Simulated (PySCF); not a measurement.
# The potential of point charges around `N[SiH2]C1CCC1`

Species: `[SiH2](C1CCC1)N`. Coordinates (GFN2-xTB, Å) and charges (e) from the PBE0/pcSseg-1 density (PySCF):

| atom | x | y | z | Mulliken | IAO | Hirshfeld | ESP-fitted |
| --- | --- | --- | --- | --- | --- | --- | --- |
| N1 | -2.609 | 0.379 | -0.087 | -0.6304 | -0.8430 | -0.3182 | -1.0240 |
| Si2 | -1.165 | 0.974 | -0.818 | +0.7794 | +0.8905 | +0.3611 | +0.6350 |
| C3 | 0.070 | -0.462 | -0.769 | -0.5623 | -0.3957 | -0.1155 | +0.0141 |
| C4 | 0.434 | -0.945 | 0.648 | -0.1683 | -0.2590 | -0.0722 | -0.1657 |
| C5 | 1.770 | -0.202 | 0.535 | -0.2293 | -0.2632 | -0.0716 | +0.0189 |
| C6 | 1.533 | -0.029 | -0.970 | -0.1773 | -0.2568 | -0.0715 | -0.2919 |
| H7 | -2.933 | -0.544 | -0.326 | +0.1884 | +0.2585 | +0.1148 | +0.3603 |
| H8 | -3.394 | 1.003 | 0.001 | +0.1883 | +0.2589 | +0.1148 | +0.3933 |
| H9 | -0.753 | 2.097 | 0.025 | -0.1113 | -0.1472 | -0.0862 | -0.1013 |
| H10 | -1.278 | 1.432 | -2.215 | -0.1240 | -0.1699 | -0.1003 | -0.1954 |
| H11 | -0.240 | -1.267 | -1.439 | +0.1346 | +0.1344 | +0.0327 | +0.0287 |
| H12 | 0.558 | -2.026 | 0.710 | +0.1122 | +0.1329 | +0.0367 | +0.0713 |
| H13 | -0.226 | -0.623 | 1.451 | +0.1259 | +0.1330 | +0.0323 | +0.0400 |
| H14 | 1.769 | 0.747 | 1.070 | +0.1197 | +0.1364 | +0.0375 | +0.0259 |
| H15 | 2.659 | -0.765 | 0.819 | +0.1187 | +0.1323 | +0.0353 | +0.0250 |
| H16 | 1.689 | 0.973 | -1.367 | +0.1199 | +0.1236 | +0.0326 | +0.0615 |
| H17 | 2.109 | -0.732 | -1.570 | +0.1157 | +0.1345 | +0.0377 | +0.1043 |

Points outside the species (Å): A (2.1, -6.5, 2.4); B (-0.3, 5.5, 1.0); C (5.6, 5.5, 4.6); D (-3.8, 1.6, -6.6).

Find the potential V = 14.3996 V·Å × Σ q/r of each set of charges at these points.

In volts:

| point | nearest atom | distance (Å) | Mulliken | IAO | Hirshfeld | ESP-fitted |
| --- | --- | --- | --- | --- | --- | --- |
| A | H12 | 5.02 | -0.046 | -0.034 | -0.006 | +0.009 |
| B | H9 | 3.57 | +0.058 | +0.004 | -0.043 | -0.073 |
| C | H14 | 7.05 | +0.014 | -0.003 | -0.012 | -0.027 |
| D | H10 | 5.06 | +0.023 | +0.033 | -0.001 | -0.019 |

How far are the other sets from the ESP-fitted one at these points?

Root-mean-square difference: Hirshfeld 0.020 V, IAO 0.052 V, Mulliken 0.077 V. The ESP scheme is a least-squares fit of atom-centred charges to the potential on four shells outside the van der Waals surface, with the total charge fixed.

What energy would a point charge of +2 e have at B in the field of the ESP charges, leaving out polarisation?

-0.145 eV = -14.0 kJ/mol, an attraction.

Geometry: GFN2-xTB, one conformer, isolated molecule.

These values come from a run that also computed NMR shieldings. The run took 16 s wall on one thread, x86-64 server (shared host).

The values belong to the conformer `[NH2:1][SiH2:2][CH:3]1[CH2:4][CH2:5][CH2:6]1`: N1–Si2–C3–C4 -62°, H–N1–Si2–C3 -43°, H–N1–Si2–C3 179°.
